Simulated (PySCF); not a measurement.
Compound: SnH2Me(OAc), C3H8O2Sn.
Bonds: Sn1–C4, Sn1–O8, O8–C9, C9–C10, C9–O11. Hydrogens: H2, H3 on Sn1; H5, H6, H7 on C4; H12, H13, H14 on C10.

The closed-shell ground state was solved at several levels (PySCF, density fitting, gas phase). One conformer (not necessarily the lowest) at the PBE0-D3(BJ)/def2-SVP geometry, without solvent, vibrations or thermal averaging. Atoms past krypton carry effective core potentials; spin–orbit coupling is left out.

```tsv
level	basis functions	HOMO (eV)	LUMO (eV)	gap (eV)	dipole (D)
wB97X-D/def2-SVPD	202	-9.76	1.34	11.10	1.95
KT2/pcSseg-1 (def2-TZVP on Sn)	175	-6.33	-1.14	5.19	1.85
```

(1) Estimate the row for PBE0/pcSseg-1 (def2-TZVP on Sn), a basis of 175 functions; the other rows only guide the guess.

(2) Over all these levels, which gives the widest orbital gap and which the narrowest?

(3) How far do the dipole and the HOMO energy spread over the levels?

## Answers

(1) HOMO -7.78 eV, LUMO -0.21 eV, gap 7.57 eV, dipole 1.91 D.

(2) wB97X-D/def2-SVPD (range-separated hybrid) has the widest, 11.10 eV, and KT2/pcSseg-1 (def2-TZVP on Sn) (GGA) the narrowest, 5.19 eV. Functional and basis both differ between the two, so the spread mixes both effects.

(3) The dipole runs from 1.85 to 1.95 D (mean 1.90 D) and the HOMO from -9.76 to -6.33 eV.

Wall-clock times with 14 atoms in the input: PBE0/pcSseg-1 Sn:def2-TZVP NMR shielding, 74 s; KT2/pcSseg-1 Sn:def2-TZVP NMR shielding, 81 s; TDDFT wB97X-D/def2-SVPD, 7.5 min. They ran on one thread of AMD EPYC. This isn't a like-for-like benchmark. The hosts were shared, so the times are rough.
